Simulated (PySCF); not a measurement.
Nuclear repulsion and electron count by hand

System: B$_{2}$Cl$_{3}$, charge +1, singlet, at a GFN2-xTB geometry (a state made from the parent by changing its charge). Level: CCSD(T)/STO-3G (PySCF). Sums are taken with unrounded values, so a last digit can differ.

Coordinates (Å):

```
atom         x         y         z
----  --------  --------  --------
Cl1    2.49847  -0.10345  -0.02547
B2     0.96574  -0.36793  -0.02109
B3    -0.64549  -0.30433  -0.00477
Cl4   -0.54011   1.47255   0.05522
Cl5   -2.05256  -1.17137  -0.02215
```

**Question.** Work out the nuclear repulsion energy and the numbers of alpha and beta electrons.

**Answer.** In atomic units each pair adds Z_i Z_j / r_ij, with r in bohr (1 bohr = 0.529177 Å).
| pair | r (Å) | r (bohr) | Z_i Z_j | term (Eh) |
|---|---|---|---|---|
| Cl1-B2 | 1.5554 | 2.9393 | 85 | 28.9189 |
| Cl1-B3 | 3.1504 | 5.9535 | 85 | 14.2774 |
| Cl1-Cl4 | 3.4239 | 6.4703 | 289 | 44.6657 |
| Cl1-Cl5 | 4.6746 | 8.8338 | 289 | 32.7152 |
| B2-B3 | 1.6126 | 3.0473 | 25 | 8.2039 |
| B2-Cl4 | 2.3792 | 4.4961 | 85 | 18.9053 |
| B2-Cl5 | 3.1234 | 5.9024 | 85 | 14.4010 |
| B3-Cl4 | 1.7810 | 3.3656 | 85 | 25.2553 |
| B3-Cl5 | 1.6528 | 3.1234 | 85 | 27.2138 |
| Cl4-Cl5 | 3.0469 | 5.7579 | 289 | 50.1922 |
The sum is 264.7486 Eh; PySCF gives 264.7486 Eh. The atomic numbers add up to 61, so at charge +1 there are 60 electrons; multiplicity 1 means 0 unpaired, so 30 alpha and 30 beta.
